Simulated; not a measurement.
The numbers below are computed, except where a source is named.
Effect of the nuclear size on neutral radium, [Rn] 7s2. Level of theory: Dirac Kohn-Sham, exchange-only LDA, spin-unpolarised, spherical densities, finite nucleus; Fermi nuclear charge, rms radius 5.7211 fm (a radial shooting solver on a logarithmic mesh with Libxc functionals). The rms radius is varied about that value; shifts are against it.

rms radius (fm)  total energy shift (eV)  density at nucleus (e/bohr^3)  1s1/2 shift (meV)  2s1/2 shift (meV)  5p1/2 shift (meV)  6s1/2 shift (meV)  6p1/2 shift (meV)  7s1/2 shift (meV)  7p1/2 (empty) shift (meV)
4.6398                             -85.3                      4.913e+06             -33400              -5400              0.814              -11.9               1.92             -0.549                      0.550
5.4694                             -20.6                      4.518e+06              -8090              -1310              0.193              -2.88              0.464             -0.133                      0.133
5.7211                                 0                      4.415e+06              0.000              0.000              0.000              0.000              0.000              0.000                      0.000
6.1445                              35.7                      4.257e+06              14000               2260             -0.329               4.99             -0.802              0.230                     -0.230
6.3847                              56.6                      4.174e+06              22200               3580             -0.518               7.90              -1.27              0.364                     -0.364

Slopes of the eigenvalues against <r^2> in GHz/fm^2, as finite differences over the two radii next to the reference (eigenvalue slopes, not the field-shift constants of lines): 1s1/2 682000, 2s1/2 110000, 5p1/2 -16.1, 6s1/2 243, 6p1/2 -39.0, 7s1/2 11.2, 7p1/2 (empty) -11.2.

Timing: 5 timed runs behind this took 0.23 s of wall time each, on one thread (processor not recorded).
